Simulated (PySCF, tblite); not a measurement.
Isomers of C6H11N3Si, one GFN2-xTB conformer each. Single-point energies are computed at PBE0/pcSseg-1 (PySCF, gas phase, no added dispersion term), electronic only.

| SMILES | GFN2-xTB relative energy (kJ/mol) |
| --- | --- |
| Cc1nnn([SiH3])c1C1CC1 | 0.0 |
| C=CCn1nc(C)c([SiH3])n1 | 85.9 |

Conformers: `[CH3:1][c:2]1[n:3][n:4][n:5]([SiH3:6])[c:7]1[CH:8]1[CH2:9][CH2:10]1` with N5–C7–C8–C9 71°; `[CH2:1]=[CH:2][CH2:3][n:4]1[n:5][c:6]([CH3:7])[c:8]([SiH3:9])[n:10]1` with C1–C2–C3–N4 118°, C2–C3–N4–N5 83°.

Problem. What does PBE0/pcSseg-1 give for the same structures?

Solution. 
```tsv
SMILES	PBE0/pcSseg-1 E (Eh)	PBE0/pcSseg-1 (kJ/mol)	GFN2-xTB (kJ/mol)	point group
Cc1nnn([SiH3])c1C1CC1	-688.31159	0.0	0.0	C1
C=CCn1nc(C)c([SiH3])n1	-688.30485	17.7	85.9	C1
```

Both levels put the same isomer lowest. As drawn, the lower has a three-membered ring, which the higher lacks; the higher has an Si–C bond and a C=C bond outside aromatic rings, which the lower lacks.

Problem. Which frontier levels, dipoles and rotational constants go with these structures?

Solution. 
```json
{"SMILES": "Cc1nnn([SiH3])c1C1CC1", "HOMO (eV, PBE0/pcSseg-1)": "-6.91", "LUMO (eV)": "-0.13", "dipole (D)": "4.60", "A, B, C (MHz)": "1415, 1180, 676.4"}
{"SMILES": "C=CCn1nc(C)c([SiH3])n1", "HOMO (eV, PBE0/pcSseg-1)": "-7.22", "LUMO (eV)": "-0.24", "dipole (D)": "0.62", "A, B, C (MHz)": "2048, 658.9, 542.7"}
```

Problem. What happens when harmonic zero-point energies from GFN2-xTB frequencies are added?

Solution. 
```json
{"SMILES": "Cc1nnn([SiH3])c1C1CC1", "ZPE (kJ/mol)": "420.5", "electronic (kJ/mol)": "0.0", "with ZPE (kJ/mol)": "0.0"}
{"SMILES": "C=CCn1nc(C)c([SiH3])n1", "ZPE (kJ/mol)": "415.2", "electronic (kJ/mol)": "17.7", "with ZPE (kJ/mol)": "12.4"}
```

The zero-point energies span 5.3 kJ/mol. The order is unchanged.

Problem. As an exercise, what shares would exp(−E/RT) give at 2000 K from these electronic energies alone (no entropy, no degeneracies)?

Solution. RT = 16.629 kJ/mol: Cc1nnn([SiH3])c1C1CC1 74.3 %, C=CCn1nc(C)c([SiH3])n1 25.7 %.

Of two of the runs behind this (PBE0/pcSseg-1 NMR shielding; inputs of 21 atoms), the shorter took 2.1 min of wall time and the longer 2.4 min, on one thread (processor not recorded).
